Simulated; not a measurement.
The numbers below are computed, except where a source is named.
All-electron atom: Rh4+ in [Kr] 4d5. Level of theory: scalar-relativistic Kohn-Sham, PBEsol, spin-polarised, spherical densities, point nucleus; open shells are filled with parallel spins first (spin-orbit coupling, left out, can overturn this in heavy ions) (a radial shooting solver on a logarithmic mesh with Libxc functionals).

Unscreened Slater integrals over Kohn-Sham orbitals (cm^-1). They are taken over the spin-up orbitals.

integral,value
"F0(4d,4d)",152270
"F2(4d,4d)",77633
"F4(4d,4d)",51332
"F0(4d,4p)",167030
"F2(4d,4p)",84094
"G1(4d,4p)",106080
"G3(4d,4p)",65327
"F0(4d,4s)",172220
"G2(4d,4s)",78619
"F0(4d,3d)",203720
"F2(4d,3d)",40594
"F4(4d,3d)",17974
"G0(4d,3d)",13100
"G2(4d,3d)",15027
"G4(4d,3d)",11389
"F0(4p,4p)",187390
"F2(4p,4p)",98796
"F0(4p,4s)",194970
"G1(4p,4s)",132710
"F0(4p,3d)",242200
"F2(4p,3d)",57486
"G1(4p,3d)",18386
"G3(4p,3d)",17882
"F0(4s,4s)",203700
"F0(4s,3d)",259390
"G2(4s,3d)",21306
"F0(3d,3d)",539190
"F2(3d,3d)",267320
"F4(3d,3d)",170230

Derived for the open shells (J is the average intra-shell exchange parameter used in DFT+U). 4d: Racah B = F2/49 - 5 F4/441 = 1002 cm^-1, C = 35 F4/441 = 4074 cm^-1, C/B = 4.06, F4/F2 = 0.661, J = (F2 + F4)/14 = 9212 cm^-1.

The calculation behind this took 0.14 s (wall time) on one thread (processor not recorded).
